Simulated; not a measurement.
A set of 12 reactions (ligand exchange), with CCSD(T)/CBS values in kJ/mol:

```json
{"reaction": "`BC[SiH2]CF` + HBr → `FC[SiH2]Br` + `BC`", "ΔE": "-80.1"}
{"reaction": "`[CH3][W](=[O])(=[O])[Cl]` + H–F → `[CH3][W](=[O])(=[O])[F]` + HCl", "ΔE": "7.4"}
{"reaction": "`BOC[SiH2]Cl` + `OCCO` → `BOCCO` + `OC[SiH2]Cl`", "ΔE": "7.1"}
{"reaction": "`O[Si]1(F)CO1` + CH₃OH → `CO[Si]1(F)CO1` + H₂O", "ΔE": "-1.1"}
{"reaction": "`C[N](C)[In]([F])[SH]` + NH₃ → `[NH2][In]([F])[SH]` + `CNC`", "ΔE": "1.5"}
{"reaction": "`[OH][Ge][OH]` + CH₃SH → `C[S][Ge][OH]` + H₂O", "ΔE": "-15.8"}
{"reaction": "`OC[SiH2][SiH2]O` + H₂Se → `OC[SiH2][SeH]` + `O[SiH3]`", "ΔE": "-72.2"}
{"reaction": "`[CH3][GeH2][CH2]Br` + `C=N` → `C=[N][GeH2][CH3]` + `CBr`", "ΔE": "-15.3"}
{"reaction": "`CC[Si](F)(F)Cl` + HCl → `F[Si](F)(Cl)Cl` + `CC`", "ΔE": "-82.6"}
{"reaction": "`CB(O)S` + NH₃ → `CB(N)S` + H₂O", "ΔE": "11.6"}
{"reaction": "`COB(C)F` + `O[SiH3]` → `COB(C)O[SiH3]` + H–F", "ΔE": "7.2"}
{"reaction": "`[AlH2][NH][SiH2]Cl` + `C[SeH]` → `C[Se][SiH2]Cl` + `[NH2][AlH2]`", "ΔE": "2.4"}
```

Calculated with an electronic-structure code (gas phase, PBE0-D4/def2-TZVP geometries, no zero-point term in ΔE). CCSD(T)/CBS is the MP2 limit (def2-TZVPP, def2-QZVPP) plus CCSD(T) − MP2 in def2-TZVPP, frozen cores. This one scheme is used for every species. DFT in def2-TZVPP. B3LYP here is the variant with VWN-RPA as its local correlation; programs differ in this. Elements past krypton have def2 core potentials. For Br, Ge, In, Se, W outer-core shells are correlated without core-valence functions, which leaves a few kJ/mol of doubt a bond. Scalar relativity is left out up to krypton. Each species was taken in one conformer, which may not be the lowest.

Question: Give the mean, mean absolute and largest difference (level minus CCSD(T)/CBS, kJ/mol) for: B2PLYP, PBE, PBE0, B3LYP, HF/def2-TZVPP, MP2/def2-TZVPP, SCS-MP2/def2-TZVPP, CCSD/def2-TZVPP, CCSD(T)/def2-TZVPP, HF/def2-QZVPP, MP2/def2-QZVPP, HF/CBS(def2), MP2/CBS(def2), CCSD/CBS(def2). (Estimate.)

Answer: the program gave:
```
             level  mean  mean absolute  largest
            B2PLYP   0.3            5.2      9.8
               PBE   0.3            6.6     15.1
              PBE0  -0.2            4.9    -10.7
             B3LYP  -0.2            7.8    -17.8
     HF/def2-TZVPP  -1.9           12.6     19.3
    MP2/def2-TZVPP   1.0            3.0     12.9
SCS-MP2/def2-TZVPP   1.1            3.7      9.7
   CCSD/def2-TZVPP   1.8            4.1      9.4
CCSD(T)/def2-TZVPP   2.1            3.2      6.1
     HF/def2-QZVPP  -2.0           12.8     20.2
    MP2/def2-QZVPP  -0.3            3.3     15.0
      HF/CBS(def2)  -2.0           12.8     20.3
     MP2/CBS(def2)  -1.1            4.5     16.8
    CCSD/CBS(def2)  -0.3            1.7     -4.1
```

The largest T1 diagnostic in the set is 0.023, for `[CH3][W](=[O])(=[O])[F]` (customary mark 0.02).

CCSD(T)/CBS is a level of theory with its own doubt, and the functionals carry their triple-zeta basis error, so these figures describe this set and don't rank the functionals.

Wall times of runs on species here (2 to 15 atoms): PBE0-D4/def2-TZVPP single point (42 runs), 0.15 to 17 s each on 2 to 4 threads, plus one NVIDIA H100 GPU for 2 of the runs; CCSD(T)/def2-QZVPP single point (16 runs), 0.75 s to 4.8 min each on 2 to 4 threads, plus one NVIDIA H100 GPU for 5 of the runs; PBE0-D4/def2-TZVP relaxation (42 runs), 0.65 s to 2 min each on 2 to 4 threads, plus one NVIDIA H100 GPU for 5 of the runs; CCSD(T)/def2-TZVPP single point (42 runs), 0.25 s to 6.7 min each on 2 to 4 threads, plus one NVIDIA H100 GPU for 7 of the runs; MP2/def2-QZVPP single point (26 runs), 4 to 37 s each on 2 to 4 threads, plus one NVIDIA H100 GPU for 3 of the runs; PBE0-D4/def2-TZVP vibrational analysis (32 runs), 0.8 s to 4.2 min each on 2 to 4 threads, plus one NVIDIA H100 GPU for one of the runs. They ran on various AMD EPYC, Arm Neoverse and Intel Xeon processors (where recorded). Some hosts and some GPUs were shared, and the program was a development build.
